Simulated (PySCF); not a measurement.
Computed IR spectrum (relative IR intensity) of a molecule C₃H₅NOSi. The structure is a stationary point at PBE-D3(BJ)/def2-SVP. One conformer was computed; it need not be the lowest. All values below come from PBE-D3(BJ)/def2-SVP in PySCF. Frequencies are harmonic and unscaled.

Lines under 2 % of the strongest are left out, and lines within 2 cm⁻¹ are merged.

```json
[
 {"ν (cm⁻¹)": "172", "relative intensity": "12"},
 {"ν (cm⁻¹)": "282", "relative intensity": "25"},
 {"ν (cm⁻¹)": "393", "relative intensity": "7.0"},
 {"ν (cm⁻¹)": "441", "relative intensity": "2.0"},
 {"ν (cm⁻¹)": "486", "relative intensity": "7.7"},
 {"ν (cm⁻¹)": "617", "relative intensity": "4.1"},
 {"ν (cm⁻¹)": "683", "relative intensity": "14"},
 {"ν (cm⁻¹)": "705", "relative intensity": "15"},
 {"ν (cm⁻¹)": "775", "relative intensity": "7.7"},
 {"ν (cm⁻¹)": "829", "relative intensity": "22"},
 {"ν (cm⁻¹)": "866", "relative intensity": "100"},
 {"ν (cm⁻¹)": "899", "relative intensity": "14"},
 {"ν (cm⁻¹)": "922", "relative intensity": "16"},
 {"ν (cm⁻¹)": "935", "relative intensity": "3.9"},
 {"ν (cm⁻¹)": "1040", "relative intensity": "7.5"},
 {"ν (cm⁻¹)": "1255", "relative intensity": "3.9"},
 {"ν (cm⁻¹)": "1313", "relative intensity": "3.3"},
 {"ν (cm⁻¹)": "1529", "relative intensity": "10.0"},
 {"ν (cm⁻¹)": "1623", "relative intensity": "9.8"},
 {"ν (cm⁻¹)": "2214", "relative intensity": "31"},
 {"ν (cm⁻¹)": "2975", "relative intensity": "22"},
 {"ν (cm⁻¹)": "3086", "relative intensity": "6.8"},
 {"ν (cm⁻¹)": "3764", "relative intensity": "28"}
]
```

Question: Identify the compound among the candidates.
A. O[Si@@H]1C=CC=N1
B. N#C/C=C\O[SiH3]
C. O=C[C@H]1N=C[SiH2]1
D. O=CC1=N[SiH2]C1

Answer: A, O[Si@@H]1C=CC=N1
